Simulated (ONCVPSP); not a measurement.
## How hard is this scandium ONCV potential?

Sc (Z = 21), optimised norm-conserving Vanderbilt (ONCV), made with ONCVPSP 4.0.1 (PBE, scalar-relativistic). Core [Ne], reference 3s2 3p6 3d1 4s2. Waves: 3s+4s: rc 1.85 bohr, ncon 4, nbas 7, qcut 8.3 1/bohr, 2 projectors; 3p: rc 1.55 bohr, ncon 4, nbas 8, qcut 9.8 1/bohr, 2 projectors, debl 3.8 Ha; 3d: rc 2.60 bohr, ncon 5, nbas 10, qcut 5 1/bohr, 2 projectors, debl 1.7 Ha. Local part: polynomial inside 1.10 bohr (lpopt 5, dvloc0 1 Ha). Core correction: Teter function, fcfact 3, rcfact 1.7.

Question: For each optimised wave give the share of its norm inside rc, the residual kinetic energy above qcut (Ha) and the cutoffs (Ha) for errors of 10, 1, 0.1 and 0.01 mHa per electron.

Answer:

| wave | norm inside rc | residual KE | 10 mHa | 1 mHa | 0.1 mHa | 0.01 mHa |
| --- | --- | --- | --- | --- | --- | --- |
| 3s | 0.956 | 3.3e-08 | 12.3 | 18.3 | 22.9 | 26.6 |
| 4s | 0.052 | 1.0e-08 | 4.0 | 15.1 | 21.1 | 25.7 |
| 3p | 0.812 | 9.9e-09 | 12.9 | 16.8 | 20.1 | 29.7 |
| p projector 2 | 0.108 | 9.9e-08 | 13.2 | 17.6 | 27.2 | 37.2 |
| 3d | 0.797 | 6.1e-04 | 9.9 | 12.1 | 40.4 | 56.0 |
| d projector 2 | 0.348 | 1.3e-02 | 13.3 | 50.9 | 67.9 | 74.4 |

The occupied waves need 18 Ha and 40 Ha for 1 and 0.1 mHa. The cutoffs count occupied waves only; projector 2 of the d channel, the hardest unoccupied one, needs 51 Ha at the loose tolerance. 1 of 4 tests not solved or not reliable.

The ONCVPSP run behind this took 3.8 s of wall time on one thread (processor not recorded).
